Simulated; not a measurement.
Start from `C[SiH2]BO` and change one atom or group to get `C[SiH2]BBr`.

PBE0-D4/def2-TZVP geometries, multiplicity 1. Each molecule was computed in one conformer, which needn't be the lowest.

Scalar relativity is left out up to krypton.

| property | `C[SiH2]BO` |
| --- | --- |
| HOMO–LUMO gap (PBE/def2-TZVPP) / eV | 4.45 |
| LUMO energy (B3LYP/def2-TZVPP) / eV | -1.11 |
| size of the dipole moment (B3LYP/def2-TZVPP) / D | 1.77 |
| HOMO energy (ωB97M-V/def2-TZVPP) / eV | -9.75 |
| HOMO energy (B3LYP/def2-TZVPP) / eV | -7.40 |
| HOMO–LUMO gap (PBE0/def2-TZVPP) / eV | 6.68 |

Give the same properties after the change, and the shifts. (Best estimate.)

The program gave:
| property | `C[SiH2]BBr` | shift |
| --- | --- | --- |
| HOMO–LUMO gap (PBE/def2-TZVPP) / eV | 3.23 | -1.22 |
| LUMO energy (B3LYP/def2-TZVPP) / eV | -2.44 | -1.33 |
| size of the dipole moment (B3LYP/def2-TZVPP) / D | 0.59 | -1.18 |
| HOMO energy (ωB97M-V/def2-TZVPP) / eV | -9.79 | -0.04 |
| HOMO energy (B3LYP/def2-TZVPP) / eV | -7.43 | -0.03 |
| HOMO–LUMO gap (PBE0/def2-TZVPP) / eV | 5.35 | -1.33 |

With PBE0 the HOMO falls by 0.05 eV and the LUMO falls by 1.38 eV, so the gap narrows by about 1.33 eV. PBE moves the HOMO by -0.10 eV and ωB97M-V by -0.04 eV. Dipoles are sizes alone; their direction can turn.

B3LYP here is the variant with VWN-RPA as its local correlation; programs differ in this.

Spin–orbit coupling is left out; it splits and shifts lone-pair levels of the heavy atoms by tenths of an eV.

Positive LUMOs are unbound, so they and the gaps depend on the basis.

Wall times of runs on species here (10 to 11 atoms): PBE0-D4/def2-TZVPP single point (2 runs), 2.5 to 3.7 s each on 2 to 4 threads; wB97M-V/def2-TZVPP single point (2 runs), 8 to 16 s each on 2 to 4 threads; PBE0-D4/def2-TZVP relaxation (2 runs), 27 to 31 s each on 2 to 4 threads; PBE0-D4/def2-TZVP vibrational analysis, 2.9 min on 2 threads. They ran on Arm Neoverse V1 or Intel Xeon at 2.6 GHz. The hosts were shared, so the times are rough. The program was a development build.
